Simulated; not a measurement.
Ideal-gas functions of C2H4NSn, SMILES `[CH3][SnH][C]#N` radical at 298.15 K and 1 bar, from a frequency run at PBE0-D4/def2-TZVP.

Molar mass 160.77 g/mol, point group C1 (symmetry number 1), electronic degeneracy 2, moments of inertia 60.633, 198.181, 251.594 u Å². Harmonic wavenumbers (cm⁻¹, unscaled): 78, 97, 216, 274, 400, 435, 519, 553, 758, 788, 1205, 1438, 1448, 1879, 2293, 3070, 3170, 3187.

Use S(trans) = R[1.5 ln M + 2.5 ln T − 1.1517]; rotational temperatures θ = 24.2544 K / I; S(rot) = R[ln(√π/σ · √(T³/θAθBθC)) + 1.5]; for each mode x = 1.438777 ν̃/T, S = R[x/(eˣ − 1) − ln(1 − e⁻ˣ)] and H = RT x/(eˣ − 1); 1 cm⁻¹ = 0.0119627 kJ/mol; R = 8.31446 J/(mol·K).

Task: By hand: the entropy, in J/(mol·K).

Result: Translation 172.2. Rotation: θ = 0.4, 0.1224, 0.0964 K, giving 110.6. Vibration, mode by mode: 16.49, 14.70, 8.34, 6.57, 4.03, 3.52, 2.56, 2.25, 1.02, 0.91, 0.17, 0.06, 0.06, 0.01, 0.00, 0.00, 0.00, 0.00, in all 60.7. Electronic 5.8. Sum 349.3 J/(mol·K).

Task: By hand: H − E and G − E in kJ/mol, counted from the electronic energy.

Result: Zero-point energy ½ × 21808 × 0.0119627 = 130.4; thermal vibration 9.7; translation, rotation and pV give 4 RT = 9.9. H − E = 150.0 kJ/mol, and G − E = 150.0 − 298.15 × 349.3/1000 = 45.9 kJ/mol.

Vibration gives 17 % of the entropy, 31.2 J/(mol·K) of it from the modes under 150 cm⁻¹: soft modes count most, and the harmonic formula is weakest for them. The sum counts one conformer and one mirror image; others add a mixing term.

Wall times of runs on this molecule (8 atoms): PBE0-D4/def2-TZVP relaxation, 18 s; PBE0-D4/def2-TZVP vibrational analysis, 76 s. They ran on 4 threads of Intel Xeon at 2.8 GHz. The hosts were shared with other jobs. The program was a development build.
